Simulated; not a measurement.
**Worked example: the enthalpy of C3H5Br + C2H5F → C4H8 + CH2BrF**

Species: C3H5Br (allyl bromide) `C=CCBr`, singlet; C2H5F `CCF`, singlet; C4H8 (1-butene) `C=CCC`, singlet; CH2BrF (bromofluoromethane) `FCBr`, singlet. The partners trade Br for CH3; both sit on C, so the bond types are kept.

Shapes, held fixed at every level: PBE0-D4/def2-TZVP. Flexible molecules stand in one conformer, not always the lowest. Programs: an electronic-structure code. The zero-point and thermal terms to 298 K, harmonic and unscaled (PBE0-D4/def2-TZVP), stand in the table.

At SPW92/def2-TZVPP; 1 Eh = 2625.50 kJ/mol:

```
species   energy (Eh)  H(298 K) − E (kJ/mol)  tabulated ΔfH (kJ/mol)
 C3H5Br  -2686.832157                  202.2                   +45.2
  C2H5F   -177.735521                  191.2                  -272.5
   C4H8   -155.767667                  301.2                     0.0
 CH2BrF  -2708.795128                   91.8                  -212.4
```

Question: Work out the reaction enthalpy at 298 K from the calculation and from the table of heats.

Answer: 
1. Electronic: (-155.767667) + (-2708.795128) − [(-2686.832157) + (-177.735521)] = 0.004883 Eh = +12.8 kJ/mol.
2. Zero-point and thermal: (301.2) + (91.8) − [(202.2) + (191.2)] = -0.4 kJ/mol.
3. Computed ΔH = +12.4 kJ/mol.
4. From the heats of formation (Active Thermochemical Tables, CRC Handbook of Chemistry and Physics): (0.0) + (-212.4) − [(45.2) + (-272.5)] = +14.9 kJ/mol.
5. Computed less tabulated: -2.5 kJ/mol. Tabulated heats carry uncertainties of their own.

Relativity is left out for Br.

Cost: 8 timed runs behind this (inputs of 5 to 12 atoms) took 0.45 s to 1.8 min of wall time each (median 7.2 s), on 2 to 4 threads of Intel Xeon Platinum 8488C (where recorded). Some hosts were shared, so the times are rough. The program was a development build.
